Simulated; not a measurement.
A nucleus of charge 105.1 with 105 electrons, configuration [Rn] 5f14 6d3 7s2. Calculated with a radial shooting solver on a logarithmic mesh with Libxc functionals: Dirac Kohn-Sham, BLYP, spin-unpolarised, spherical densities, point nucleus; open shells fill j = l - 1/2 first.

Radial electron density D(r) = 4 pi r^2 rho(r):

```
   r/bohr * D(r) (the largest magnitude, 210, reaches the edge; | marks zero)
0.0004769 |     *
0.0005596 |      *
0.0006567 |       *
0.0007646 |         *
0.0008972 |           *
 0.001053 |             *
 0.001236 |                *
 0.001438 |                  *
 0.001688 |                      *
 0.001981 |                         *
 0.002325 |                             *
 0.002728 |                                 *
 0.003176 |                                    *
 0.003727 |                                        *
 0.004373 |                                          *
 0.005132 |                                             *
 0.005975 |                                              *
 0.007011 |                                              *
 0.008228 |                                             *
 0.009656 |                                           *
  0.01133 |                                         *
  0.01319 |                                       *
  0.01548 |                                       *
  0.01817 |                                         *
  0.02132 |                                            *
  0.02482 |                                                *
  0.02912 |                                                    *
  0.03418 |                                                      *
  0.04011 |                                                    *
  0.04707 |                                                *
  0.05479 |                                             *
   0.0643 |                                            *
  0.07546 |                                                *
  0.08855 |                                                     *
   0.1031 |                                                      *
    0.121 |                                                *
    0.142 |                                        *
   0.1666 |                                    *
   0.1955 |                                      *
   0.2276 |                                         *
   0.2671 |                                      *
   0.3134 |                             *
   0.3678 |                    *
   0.4282 |               *
   0.5025 |               *
   0.5897 |               *
    0.692 |             *
    0.812 |          *
   0.9453 |       *
    1.109 |     *
    1.302 |   *
    1.528 |  *
    1.779 | *
    2.087 |*
    2.449 |*
    2.874 *
    3.373 *
    3.927 *
    4.608 *
    5.407 *
    6.346 *
    7.387 *
    8.669 *
    10.17 *
```

D(r) has 5 maxima, at r = 0.00658, 0.0342, 0.0975, 0.235, 0.536 bohr, and minima at 0.0148, 0.0603, 0.169, 0.475 bohr, inside which lie 2.16, 10.70, 30.24, 63.80 electrons.

The run behind this took 0.32 s of wall time on one thread (processor not recorded).
